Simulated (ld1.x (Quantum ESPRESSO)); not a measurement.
## Building the TM potential for rhenium (PBEsol, fully relativistic).

The input file (ld1.x (Quantum ESPRESSO) 7.5):

```
&input
   title='Re', zed=75., rel=2, dft='PBESOL', iswitch=3,
   config='[Xe] 4f14 5d5 6s2 6p0', rel_dist='average',
   nld=5, rlderiv=2.15, eminld=-8.0, emaxld=5.0, deld=0.04
 /
 &inputp
   pseudotype=2, tm=.true., lloc=-2, rcloc=1.45,
   nlcc=.true., new_core_ps=.true., rcore=0.85,
   file_pseudopw='Re.UPF', file_wfcaegen='ae.wfc', file_wfcncgen='nc.wfc', file_beta='beta', file_chi='chi'
 /
3
5S  1  0   2.00   0.00  1.00  1.00  0.0
5P  2  1   6.00   0.00  1.90  1.90  0.0
5D  3  2   5.00   0.00  1.95  1.95  0.0
 &test
   configts(1)='5s2 5p6 5d5 6s2 6p0'
 /
```

Command:

```bash
ld1.x < Re.in > Re.out
```

Resulting log (shortened: banner, matrices, multipoles, cross overlaps and the repeated all-electron block are left out):

```
[... start of the log left out ...]
      Wfc   5S  rcut= 1.008  Using Troullier-Martins method

      Wfc   5P  rcut= 1.882  Using Troullier-Martins method

      Wfc   5P  rcut= 1.882  Using Troullier-Martins method

      Wfc   5D  rcut= 1.930  Using Troullier-Martins method

      Wfc   5D  rcut= 1.930  Using Troullier-Martins method

       Warning: n=2, l=0 expected 1 nodes, found 2
       Setting wfc to zero for this iteration
       (This warning will only be printed once per wavefunction)

     ------------------- End of pseudopotential generation -------------------

     Computing logarithmic derivative in   2.14638

       Warning: n=2, l=1 expected 0 nodes, found 1
       Setting wfc to zero for this iteration
       (This warning will only be printed once per wavefunction)

       Warning: n=1, l=0 expected 0 nodes, found 1
       Setting wfc to zero for this iteration
       (This warning will only be printed once per wavefunction)

       Warning: n=3, l=2 expected 0 nodes, found 1
       Setting wfc to zero for this iteration
       (This warning will only be printed once per wavefunction)

 %%%%%%%%%%%%%%%%%%%%%%%%%%%%%%%%%%%%%%%%%%%%%%%%%%%%%%%%%%%%%%%%%%%%%%%%%%%%%%
     Error in routine run_pseudo (1):
     Errors in PS-KS equation
 %%%%%%%%%%%%%%%%%%%%%%%%%%%%%%%%%%%%%%%%%%%%%%%%%%%%%%%%%%%%%%%%%%%%%%%%%%%%%%

     stopping ...
```

The run stopped because the pseudo-atom solver did not find the valence states with the expected number of nodes, which is the usual sign of a ghost state.

The run took about 0.86 s on one core of a shared server CPU.
